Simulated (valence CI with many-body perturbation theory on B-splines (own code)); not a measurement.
**Isoelectronic trend, 63 electrons, Ra25+ to Ds47+**

Computed by relativistic CI+MBPT: three valence electrons over a frozen Dirac-Fock core [Kr] 4d10 4f14, radial functions for each j: 11 s, 11 p, 9 d, 7 f, 5 g, 2 h, 1 i, with the one-electron correlation potential Σ1, the two-electron term Σ2, the three-electron term Σ3, Breit, model QED; selected CI, second order for the rest (own B-spline code, finite nucleus). Basis and details of the method differ along the sequence, and some ions are missing.

Excitation energies in eV above the lowest level of each ion. Labels name the leading LS component, so a column can jump where levels mix; a blank means that no level of the computed list carries the label, and where several do, the lowest of them is shown. The ionisation energies from NIST are mostly theoretical or semi-empirical. By estimate, excited configurations hold to about 0.1 % in light ions and 0.5 % in heavy ones, terms of the ground configuration to 0.5 to 2 %, and small fine-structure intervals to 10 cm⁻¹ or more; near the neutral end and where shells cross, configurations can be misplaced by 0.1 to 0.6 eV.

```tsv
Ion	Lowest level	IE (eV)	IE, NIST (eV)	5s.5p2 4P_1/2	5s2.5p 2P°_3/2	5s.5p2 4P_3/2	5s.5p2 2D_5/2	5s.5p2 2D_3/2	5s.5p2 2P_1/2
Ra25+	5s2.5p 2P°_1/2	754.22	770 ± 40	58.34	51.70	102.9	107.5	113.7	114.8
Th27+	5s2.5p 2P°_1/2	851.78	870 ± 40	62.54	60.73	115.7	120.6	127.1	128.0
Cm33+	5s2.5p 2P°_1/2	1180.7	1180 ± 60	75.65	95.43	162.1	167.8	175.2	176.0
Cf35+	5s2.5p 2P°_1/2	1302.9	1300 ± 60	80.17	110.0	180.7	186.7	194.4	195.1
Fm37+	5s2.5p 2P°_1/2	1431.7	1420 ± 70	84.76	126.3	201.2	207.5	215.4	216.1
No39+	5s2.5p 2P°_1/2	1567.3	1550 ± 80	89.44	144.7	223.8	230.3	238.4	239.2
Rf41+	5s2.5p 2P°_1/2	1709.9		94.15	165.2	248.5	255.3	263.7	264.4
Sg43+	5s2.5p 2P°_1/2	1859.8		98.92	188.1	275.8	282.9	291.5	292.2
Hs45+	5s2.5p 2P°_1/2	2017.3		103.7	213.8	305.9	313.2	322.1	322.7
Ds47+	5s2.5p 2P°_1/2	2182.8		108.4	242.6	338.9	346.5	355.5	356.2
```

**Question.** Does the computed ground configuration or its J change in this range?

**Answer.** No, it stays 5s2.5p with J = 1/2; its leading component is 100 % 2P° at the start and 100 % 2P° at the end, where the leading jj configuration holds 100 %.

Shares of the ionisation energy in eV, for some of the ions:

```json
{"Ion": "Ra25+", "Σ1": "2.90", "Σ2": "0.274", "Σ3": "-0.0267", "Breit": "-1.12", "QED": "-0.0279"}
{"Ion": "Cm33+", "Σ1": "3.13", "Σ2": "0.376", "Σ3": "-0.0299", "Breit": "-1.94", "QED": "-0.0952"}
{"Ion": "Fm37+", "Σ1": "3.26", "Σ2": "0.447", "Σ3": "-0.0311", "Breit": "-2.49", "QED": "-0.152"}
{"Ion": "Rf41+", "Σ1": "3.40", "Σ2": "0.533", "Σ3": "-0.0321", "Breit": "-3.15", "QED": "-0.228"}
{"Ion": "Hs45+", "Σ1": "3.54", "Σ2": "0.636", "Σ3": "-0.0325", "Breit": "-3.95", "QED": "-0.326"}
```

Timing: 10 timed runs behind this took 45 s to 1.8 min of wall time each (median 80 s), on one thread of various AMD EPYC, Arm Neoverse and Intel Xeon processors. The hosts were shared with other jobs.
